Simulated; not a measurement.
A set of 12 reactions (ligand exchange), with CCSD(T)/CBS values in kJ/mol:

| reaction | ΔE |
| --- | --- |
| `[SH][Mg][Cl]` + CH₃OH → `C[O][Mg][Cl]` + H₂S | 12.2 |
| `CS[SiH2]S` + `BNC` → `BN(C)[SiH2]S` + CH₃SH | 28.7 |
| `[SiH3]CC=[Se]` + `[OH][Al]([OH])[Br]` → `[OH][Al]([Br])[O][SiH3]` + `CC=[Se]` | -104.8 |
| `C[SiH](F)[SiH2]N` + `CCO` → `CCO[SiH](C)F` + `N[SiH3]` | -133.4 |
| `NCC[SiH2]F` + `N=C=O` → `O=C=N[SiH2]F` + `CCN` | -102.7 |
| `[CH3][SnH2][SiH2]F` + `N[SiH2]S` → `N[SiH2]S[SiH2]F` + `[CH3][SnH3]` | -59.1 |
| `[SiH3][O][In]([SH])[Br]` + `[OH][Zn][O][SiH3]` → `[SiH3][O][Zn][O][SiH3]` + `[OH][In]([SH])[Br]` | -4.1 |
| `[CH3][ZnH]` + `CNC` → `C[N](C)[ZnH]` + CH₄ | -32.7 |
| `O[SiH2][SiH]([SiH3])Cl` + `N[SiH2][AlH2]` → `O[SiH2]N[SiH2][AlH2]` + `[SiH3][SiH2]Cl` | -78.9 |
| `NBC(N)S` + H₂S → `NBS` + `NCS` | -64.9 |
| `CB(C)[SiH2]Cl` + `N[SiH3]` → `CB(C)N[SiH3]` + `[SiH3]Cl` | -144.6 |
| `O[CH2][GaH2]` + HCl → `[Cl][GaH2]` + CH₃OH | -160.4 |

Program: an electronic-structure code. Geometries: PBE0-D4/def2-TZVP. ΔE: electronic, gas phase. CCSD(T)/CBS is the MP2 limit (def2-TZVPP, def2-QZVPP) plus CCSD(T) − MP2 in def2-TZVPP, frozen cores. This one scheme is used for every species. DFT in def2-TZVPP. B3LYP here is the variant with VWN-RPA as its local correlation; programs differ in this. Elements past krypton have def2 core potentials. For Br, Ga, In, Mg, Se, Sn outer-core shells are correlated without core-valence functions, which leaves a few kJ/mol of doubt a bond. Scalar relativity is left out up to krypton. One conformer a species, not always the lowest.

Problem. Give the mean, mean absolute and largest difference (level minus CCSD(T)/CBS, kJ/mol) for: PBE-D4, r2SCAN-D4, PBE0-D4, B3LYP-D4, ωB97M-V, B2PLYP, B3LYP, CCSD/def2-TZVPP, CCSD(T)/def2-TZVPP, HF/def2-QZVPP, MP2/def2-QZVPP, SCS-MP2/def2-QZVPP, HF/CBS(def2), CCSD/CBS(def2). (An estimate is asked.)

Solution. The program gave:
| level | mean | mean absolute | largest |
| --- | --- | --- | --- |
| PBE-D4 | 9.5 | 9.6 | 25.5 |
| r2SCAN-D4 | 1.1 | 4.3 | -7.6 |
| PBE0-D4 | 6.0 | 7.3 | 17.3 |
| B3LYP-D4 | 0.1 | 2.0 | 4.4 |
| ωB97M-V | -0.2 | 2.5 | -5.5 |
| B2PLYP | -2.6 | 2.9 | -6.4 |
| B3LYP | -0.5 | 3.9 | -7.2 |
| CCSD/def2-TZVPP | -2.4 | 2.6 | -5.3 |
| CCSD(T)/def2-TZVPP | -1.2 | 1.8 | -4.0 |
| HF/def2-QZVPP | -12.0 | 13.2 | -29.9 |
| MP2/def2-QZVPP | -3.2 | 3.7 | -8.3 |
| SCS-MP2/def2-QZVPP | -4.9 | 4.9 | -10.0 |
| HF/CBS(def2) | -12.1 | 13.3 | -30.2 |
| CCSD/CBS(def2) | -1.2 | 1.9 | -4.6 |

The largest T1 diagnostic in the set is 0.018, for `N=C=O` (customary mark 0.02).

CCSD(T)/CBS is a level of theory with its own doubt, and the functionals carry their triple-zeta basis error, so these figures describe this set and don't rank the functionals.

Wall-clock times of runs on species here (2 to 15 atoms): PBE-D4/def2-TZVPP single point (45 runs), 0.2 to 7.5 s each on 2 to 4 threads, plus one NVIDIA H100 GPU for 2 of the runs; r2SCAN-D4/def2-TZVPP single point (45 runs), 0.45 to 10 s each on 2 to 4 threads, plus one NVIDIA H100 GPU for 2 of the runs; MP2/def2-QZVPP single point (31 runs), 2.6 to 46 s each on 2 to 4 threads, plus one NVIDIA H100 GPU for 2 of the runs; PBE0-D4/def2-TZVP vibrational analysis (35 runs), 1.5 s to 5 min each on 2 to 4 threads, plus one NVIDIA H100 GPU for one of the runs. They ran on various AMD EPYC, Arm Neoverse and Intel Xeon processors (where recorded). Some hosts and some GPUs were shared with other jobs. The program was a development build.
